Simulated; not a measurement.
`[F][GeH2][S][GeH3]` + `OC(F)(F)F` → `[F][GeH2][O]C(F)(F)F` + `[SH][GeH3]`  (ligand exchange at a Ge–S bond)

Program: an electronic-structure code. Geometries: PBE0-D4/def2-TZVP. ΔE: electronic, gas phase. CCSD(T)/CBS is the MP2 limit (def2-TZVPP, def2-QZVPP) plus CCSD(T) − MP2 in def2-TZVPP, frozen cores. DFT in def2-TZVPP. For Ge outer-core shells are correlated without core-valence functions, which leaves a few kJ/mol of doubt a bond. Scalar relativity is left out up to krypton. One conformer a species, not always the lowest.

| level | ΔE (kJ/mol) |
| --- | --- |
| r2SCAN-D4 | 20.8 |
| HF/def2-TZVPP | 5.7 |

Task: What does CCSD(T)/CBS give? (Estimate.)

Result: The calculation gave: +20.8 kJ/mol. The listed levels differ from it by 0.0, -15.1 kJ/mol.

Largest T1 diagnostic among the species: 0.012.

In def2-TZVPP, CCSD(T) changes the Hartree–Fock value by +10.0 kJ/mol (the triples alone add +2.2 kJ/mol) and MP2 changes it by +14.3 kJ/mol. The D4 term adds +3.3 kJ/mol with B3LYP and +1.7 kJ/mol with PBE0; it sums over pairs of atoms, weighted by their polarisabilities, and B3LYP, whose exchange is more repulsive, gets the larger term.

CCSD(T)/CBS has its own doubt, a few kJ/mol and more with outer-core shells, so smaller differences from it don't rank the levels.

B3LYP here is the variant with VWN-RPA as its local correlation; programs differ in this.

Wall times of runs on species here (6 to 9 atoms): PBE0-D4/def2-TZVPP single point (4 runs), 1.6 to 9 s each; PBE0-D4/def2-TZVP vibrational analysis (3 runs), 33 s to 2.2 min each. They ran on 2 to 4 threads of AMD EPYC 7R13 or Arm Neoverse V2 (where recorded). Some hosts were shared, and the program was a development build.
